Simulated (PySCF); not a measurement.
**Structure from NMR data**

The spectra below were simulated for a compound C₅H₃FO.

¹H NMR (600 MHz, computed): δ 5.50 (d, J = 55.0 Hz, 2H), 3.19 (s, 1H).

¹³C{¹H} NMR (computed): δ 209.9 (d, J = 4.9 Hz), 98.2, 87.8 (d, J = 245.9 Hz), 74.5 (d, J = 2.5 Hz), 27.7 (d, J = 23.9 Hz).

Rapidly exchanging positions averaged, relativity neglected, single conformer, isolated molecule. Couplings computed with B3LYP/pcJ-1 (spin–dipole term only in couplings to heteroatoms); geometry: GFN2-xTB; PBE0/pcSseg-1 with gauge-including orbitals; PySCF.

δ = σ(ref) − σ, references computed at the same level: ¹H (31.72 ppm), ¹³C (186.93 ppm) against TMS.

Question: Choose the structure that fits.
A. C=Cc1c(F)c1=O
B. C#CCC(F)=C=O
C. C=C(F)C#CC=O
D. CC#CC(F)=C=O
E. C#CC(=O)/C=C/F
F. C#CC(=C=O)CF

Answer: F. 

1. The formula gives 4 degrees of unsaturation (no ring in the answer).
2. 5 carbon signals for 5 carbons: no two carbons are equivalent.
3. Carbon types of the structure: 3 × C, 1 × CH, 1 × CH2, which accounts for all hydrogens.
4. δC 209.9: central carbon of a ketene.
5. δC 98.2: terminal alkyne carbon; the triple bond shields along its axis, which puts it between sp3 and sp2 carbons.
6. δC 87.8: allylic sp3 CH2 bonded to F; deshielded by the electronegative neighbour.
7. δC 74.5: alkyne carbon; the triple bond shields along its axis, which puts it between sp3 and sp2 carbons.
8. δH 5.50: hydrogen on an allylic sp3 CH2 bonded to F; its carbon carries F, hence the downfield position.

The others: C#CC(=O)/C=C/F would give 3 signals for carbon-bound and other non-exchanging H, not 2; C#CCC(F)=C=O has carbons computed at 252.8, 122.7, 85.5, 78.4, 23.2; C=C(F)C#CC=O would give 3 signals for carbon-bound and other non-exchanging H, not 2; C=Cc1c(F)c1=O would give 3 signals for carbon-bound and other non-exchanging H, not 2; CC#CC(F)=C=O would give 1 signal for carbon-bound and other non-exchanging H, not 2.

C–F couplings over four or more bonds (about 3 Hz to the para carbon of a fluoroarene) are left out. Common functionals overestimate the size of one-bond C–F couplings by tens of Hz; these are unscaled. Splittings below 1 Hz are ignored in the labels, and close J values are merged. Shifts are as computed. Against solution values, carbons near 30 ppm lie about +3 ppm off and those near 130 ppm about +5 ppm. Of 1211 compounds with measured shifts, 218 miss one by over three times the rms of a fit or turn the order of signals round; such compounds aren't used in these exercises.

Wall time of the runs with 10 atoms in the input: PBE0/pcSseg-1 NMR shielding (6 runs), 9.3 to 25 s each; B3LYP/pcJ-1 indirect spin-spin coupling, 40 s. They ran on one thread of Arm Neoverse N1 or Arm Neoverse V2. The times give a sense of scale, and aren't a controlled comparison. The hosts were shared with other jobs, which can slow a run.
